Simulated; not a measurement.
All-electron atom: Ag in [Kr] 4d10 5s1. Calculated with a radial shooting solver on a logarithmic mesh with Libxc functionals: Dirac Kohn-Sham, exchange-only B88, spin-unpolarised, spherical densities, point nucleus.

Radial electron density D(r) = 4 pi r^2 rho(r):

r (bohr),D(r) (e/bohr)
0.003988,12.74
0.004606,15.75
0.005362,19.52
0.006193,23.66
0.007209,28.62
0.008326,33.79
0.009615,39.27
0.01119,45.12
0.01293,50.39
0.01493,54.98
0.01738,58.60
0.02007,60.50
0.02318,60.70
0.02699,59.17
0.03117,56.60
0.03599,53.89
0.0419,52.19
0.04839,52.87
0.05589,56.38
0.06506,62.73
0.07514,69.55
0.08678,74.69
0.101,75.71
0.1167,71.53
0.1358,63.21
0.1569,55.23
0.1812,51.00
0.2109,52.44
0.2436,57.37
0.2813,60.92
0.3275,58.26
0.3782,48.68
0.4368,35.55
0.5084,23.56
0.5872,17.63
0.6781,16.83
0.7895,18.30
0.9118,18.67
1.053,16.78
1.226,13.09
1.416,9.325
1.635,6.205
1.903,3.883
2.198,2.458
2.559,1.509
2.955,0.9396
3.413,0.5701
3.973,0.3209
4.589,0.1745
5.3,0.08723
6.169,0.03736
7.125,0.01463
8.229,0.004893
9.579,0.001259
11.06,0.0002788

D(r) has 4 maxima, at r = 0.0219, 0.0963, 0.288, 0.869 bohr, and minima at 0.0436, 0.189, 0.646 bohr, inside which lie 2.05, 11.19, 29.01 electrons.

The calculation behind this took 0.23 s (wall time) on one thread (processor not recorded).
